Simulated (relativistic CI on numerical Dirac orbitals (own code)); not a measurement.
Sensitivity of the levels of Mt⁸⁰⁺ to α and to the nuclear radius

Computed by Dirac-Coulomb-Breit CI, KLI orbitals optimised for each configuration, derivatives by finite differences, unscaled Slater integrals, QED left out (own radial code, finite nucleus).

Configuration list (outside the closed core [Ar] 3d10): 4s, 4p, 4d, 4f, 5s, 5p, 5d, 5f. Levels of other configurations are missing.

With x = (α/α₀)² − 1 an excitation energy changes as ω = ω₀ + qx; K = 2q/ω₀ is the relative enhancement. Terms are leading LS components, so labels can repeat. The field-shift factor is F = δν/δ⟨r²⟩ for the transition from the lowest level.

Lowest level 4s 2S_1/2.

```tsv
Level	ω₀ (cm⁻¹)	q (cm⁻¹)	K	F (GHz/fm²)
4p 2P°_1/2	1653926	415800	0.503	-69100
4p 2P°_3/2	8387340	1.167e+07	2.78	-86700
4d 2D_3/2	10614114	1.19e+07	2.24	-86600
4d 2D_5/2	11854505	1.324e+07	2.23	-86300
4f 2F°_5/2	14106113	1.319e+07	1.87	-85700
4f 2F°_7/2	14502441	1.357e+07	1.87	-85600
5s 2S_1/2	24332586	7.096e+06	0.583	-45200
5p 2P°_1/2	25141542	7.258e+06	0.577	-77300
5p 2P°_3/2	28357147	1.252e+07	0.883	-85800
5d 2D_3/2	29439268	1.263e+07	0.858	-85700
5d 2D_5/2	30053320	1.329e+07	0.885	-85600
5f 2F°_5/2	31067874	1.326e+07	0.854	-85300
5f 2F°_7/2	31285940	1.348e+07	0.862	-85200
```

At this charge energies of transitions that change n are usually good to better than 1 %, and those within a shell (Δn = 0) to a few per cent.
